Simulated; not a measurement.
Consider the substitution at a C–Se bond: `CC[Se]BF` + `OC(F)(F)F` → `CCOC(F)(F)F` + `FB[SeH]`.

Isolated molecules relaxed with PBE0-D4/def2-TZVP; ΔE leaves out vibrations. CCSD(T)/CBS is the MP2 limit (def2-TZVPP, def2-QZVPP) plus CCSD(T) − MP2 in def2-TZVPP, frozen cores. Functionals use def2-TZVPP. B3LYP here is the variant with VWN-RPA as its local correlation; programs differ in this. For Se outer-core shells are correlated without core-valence functions, which leaves a few kJ/mol of doubt a bond. Scalar relativity is left out up to krypton. One conformer a species, not always the lowest.

```tsv
level	ΔE (kcal/mol)	difference from CCSD(T)/CBS
PBE-D4	8.1	0.2
PBE0-D4	7.8	-0.1
ωB97X-V	5.8	-2.1
B2PLYP	6.8	-1.1
r2SCAN	6.8	-1.1
PBE0	7.2	-0.7
B3LYP	5.6	-2.3
HF/def2-TZVPP	3.4	-4.5
MP2/def2-TZVPP	9.8	1.9
SCS-MP2/def2-TZVPP	8.3	0.4
CCSD(T)/def2-TZVPP	7.6	-0.3
HF/def2-QZVPP	3.3	-4.6
MP2/def2-QZVPP	10.0	2.1
SCS-MP2/def2-QZVPP	8.5	0.6
MP2/CBS(def2)	10.2	2.3
CCSD/CBS(def2)	7.3	-0.6
CCSD(T)/CBS	7.9	0
```

Largest T1 diagnostic among the species: 0.012.

In def2-TZVPP, CCSD(T) changes the Hartree–Fock value by +4.2 kcal/mol (the triples alone add +0.6 kcal/mol) and MP2 changes it by +6.4 kcal/mol. The D4 term adds +1.2 kcal/mol with B3LYP and +0.6 kcal/mol with PBE0; it sums over pairs of atoms, weighted by their polarisabilities, and B3LYP, whose exchange is more repulsive, gets the larger term.

CCSD(T)/CBS has its own doubt, a few kJ/mol and more with outer-core shells, so smaller differences from it don't rank the levels.

Wall-clock times of runs on species here (5 to 12 atoms): PBE-D4/def2-TZVPP single point (4 runs), 1.4 to 4.8 s each on 2 to 4 threads, plus one NVIDIA H100 GPU for one of the runs; PBE0-D4/def2-TZVP vibrational analysis (3 runs), 41 s to 1.7 min each on 2 threads, plus one NVIDIA H100 GPU for one of the runs. The processor was Arm Neoverse V2 (where recorded). Some hosts and some GPUs were shared, and the program was a development build.
